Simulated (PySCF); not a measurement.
B2(mu-H)2(H)4 (B2H6), SMILES B.B (of the two monomers; the molecule is their bridged dimer), neutral, multiplicity 1.

Geometry optimised at B3LYP-D3(BJ)/def2-TZVP. The isomer is the one that the SMILES or the coordinates give; other isomers of the formula were not compared.

The numbers are results of B3LYP-D3(BJ)/def2-TZVP run with PySCF 2.14.0, not measurements.

Frequencies are harmonic and unscaled.

| mode | ν (cm⁻¹) | IR (km/mol) | moving atoms (share of kinetic energy) |
|---|---|---|---|
| 1 | 359 | 17.1 | H 100 % |
| 2 | 808 | 0.0 | B 85 %, H 15 % |
| 3 | 849 | 0.0 | H 100 % |
| 4 | 897 | 0.0 | H 64 %, B 36 % |
| 5 | 941 | 0.0 | H 69 %, B 31 % |
| 6 | 954 | 0.4 | H 90 %, B 10 % |
| 7 | 992 | 24.7 | H 89 %, B 11 % |
| 8 | 1021 | 0.0 | H 100 % |
| 9 | 1196 | 77.2 | H 88 %, B 12 % |
| 10 | 1203 | 0.0 | H 90 %, B 10 % |
| 11 | 1720 | 458.8 | H 94 % |
| 12 | 1863 | 0.0 | H 97 % |
| 13 | 2000 | 8.5 | H 89 %, B 11 % |
| 14 | 2180 | 0.0 | H 99 % |
| 15 | 2608 | 145.3 | H 96 % |
| 16 | 2622 | 0.0 | H 95 % |
| 17 | 2699 | 0.0 | H 88 %, B 12 % |
| 18 | 2714 | 174.8 | H 88 %, B 12 % |
